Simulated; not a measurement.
The same group exchange along the group B, Al, Ga.

Gas-phase electronic energies from the program, PBE0-D4/def2-TZVP geometries. CCSD(T)/CBS adds triple-zeta CCSD(T) − MP2 to the extrapolated MP2 energy (def2 sets, frozen cores). DFT in def2-TZVPP. B3LYP here is the variant with VWN-RPA as its local correlation; programs differ in this. For Ga, Se outer-core shells are correlated without core-valence functions, which leaves a few kJ/mol of doubt a bond. Scalar relativity is left out up to krypton. One conformer a species, not always the lowest.

| reaction | B2PLYP (kJ/mol) | B97M-V (kJ/mol) | r2SCAN-D4 (kJ/mol) | B3LYP-D4 (kJ/mol) |
| --- | --- | --- | --- | --- |
| `CB(C)[SeH]` + `C1=NCC1` → `CBC` + `[SeH]C1CC=N1` | 125 | 129 | 130 | 123 |
| `[CH3][Al]([CH3])[SeH]` + `C1=NCC1` → `[CH3][AlH][CH3]` + `[SeH]C1CC=N1` | 174 | 163 | 178 | 171 |
| `[CH3][Ga]([CH3])[SeH]` + `C1=NCC1` → `[CH3][GaH][CH3]` + `[SeH]C1CC=N1` | 165 | 155 | 166 | 163 |

Task: Give the CCSD(T)/CBS values in the same order. (Best estimate.)

Result: Computed: 127, 175, 164 kJ/mol.

Largest T1 diagnostic: 0.011, for `[CH3][GaH][CH3]`.

Wall-clock times of runs on species here (9 to 11 atoms): PBE0-D4/def2-TZVPP single point (8 runs), 1.9 to 4.3 s each; PBE0-D4/def2-TZVP vibrational analysis (8 runs), 80 s to 3.7 min each. They ran on 2 to 4 threads of Arm Neoverse V1 or Arm Neoverse V2 (where recorded). Some hosts were shared, so the times are rough. The program was a development build.
